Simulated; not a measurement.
The numbers below are computed, except where a source is named.
Species: Kr5+. Configuration: [Ar] 3d9 4s2 4p2 (not the ground configuration). Code: a radial shooting solver on a logarithmic mesh with Libxc functionals. Model: non-relativistic Kohn-Sham, PBE, spin-polarised, spherical densities, point nucleus; open shells are filled with parallel spins first.

Unscreened Slater integrals over Kohn-Sham orbitals (eV). They are taken over the spin-up orbitals.

F0(4p,4p): 16.359
F2(4p,4p): 8.7544
F0(4p,4s): 17.000
G1(4p,4s): 11.673
F0(4p,3d): 20.969
F2(4p,3d): 4.9776
G1(4p,3d): 1.6785
G3(4p,3d): 1.5992
F0(4p,3p): 20.949
F2(4p,3p): 4.9872
G0(4p,3p): 1.2958
G2(4p,3p): 1.5354
F0(4s,4s): 17.742
F0(4s,3d): 22.444
G2(4s,3d): 1.9547
F0(4s,3p): 22.425
G1(4s,3p): 1.7631
F0(3d,3d): 46.584
F2(3d,3d): 22.641
F4(3d,3d): 14.317
F0(3d,3p): 45.858
F2(3d,3p): 22.132
G1(3d,3p): 26.332
G3(3d,3p): 16.525
F0(3p,3p): 45.686
F2(3p,3p): 23.001

Derived for the open shells (J is the average intra-shell exchange parameter used in DFT+U). 3d: Racah B = F2/49 - 5 F4/441 = 0.2997 eV, C = 35 F4/441 = 1.136 eV, C/B = 3.79, F4/F2 = 0.632, J = (F2 + F4)/14 = 2.640 eV. 4p: J = F2/5 = 1.751 eV; in LS coupling 1D lies 6 F2/25 = 2.101 eV above 3P.

Run time: the calculation behind this needed 0.19 s of wall time on one thread (processor not recorded).
